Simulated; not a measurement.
`C=[CH][SnH2][CH3]` + HCl → `C=[CH][SnH2][Cl]` + CH₄ at 700 K and 1 bar (ligand exchange at the Sn–C bond).

Isolated molecules relaxed with PBE0-D4/def2-TZVP; ΔE leaves out vibrations. CBS: MP2 limit from def2 TZ/QZ plus the TZ coupled-cluster correction, frozen cores. This one scheme is used for every species. Elements past krypton have def2 core potentials. For Sn outer-core shells are correlated without core-valence functions, which leaves a few kJ/mol of doubt a bond. One conformer a species, not always the lowest.

| species | CCSD(T)/CBS energy (Eh) | H − E (kJ/mol) | S (J/(mol·K)) |
| --- | --- | --- | --- |
| `C=[CH][SnH2][CH3]` | -332.95755 | 322.9 | 483.2 |
| HCl | -460.38127 | 38.4 | 211.8 |
| `C=[CH][SnH2][Cl]` | -752.92130 | 219.3 | 454.7 |
| CH₄ | -40.46206 | 145.9 | 224.0 |

H − E and S are ideal-gas, rigid-rotor, harmonic terms from PBE0-D4/def2-TZVP, for one conformer and one mirror image of each species. 1 Eh = 2625.50 kJ/mol, R = 8.31446 J/(mol·K).

By hand: ΔE, ΔH, ΔS and ΔG.

ΔE = (-752.92130) + (-40.46206) − (-332.95755) − (-460.38127) = -0.04454 Eh = -116.9 kJ/mol. Δ(H − E) = 219.3 + 145.9 − 322.9 − 38.4 = 3.9, so ΔH = -113.0 kJ/mol. ΔS = 454.7 + 224.0 − 483.2 − 211.8 = -16.3 J/(mol·K). ΔG = -113.0 − 700 × (-16.3)/1000 = -101.6 kJ/mol.

By hand: the equilibrium constant, and the temperature at which ΔG would vanish if ΔH and ΔS stayed fixed.

log₁₀ K = −ΔG/(RT ln 10) = 7.6. ΔG = 0 at ΔH/ΔS = 6933 K, far beyond where these terms or the molecules hold.

ΔH outweighs TΔS. A doubt of 5 kJ/mol in ΔE shifts log₁₀ K by 0.4 here. Other conformers and mirror images would add mixing entropy, several J/(mol·K) or more a flexible species. Modes under 60 cm⁻¹, often nearly free rotors, make the harmonic entropy too high. These are equilibria of isolated gas molecules and say nothing of rates. Largest T1 diagnostic: 0.012 (customary marks: 0.02 for closed shells, 0.045 for open ones).

Wall-clock times of runs on species here (2 to 12 atoms): PBE0-D4/def2-TZVP relaxation (4 runs), 0.65 to 43 s each; PBE0-D4/def2-TZVP vibrational analysis (4 runs), 1.5 s to 1.9 min each. They ran on 2 to 4 threads of Intel Xeon Platinum 8488C or Intel Xeon Platinum 8581C (where recorded). Some hosts were shared with other jobs. The program was a development build.
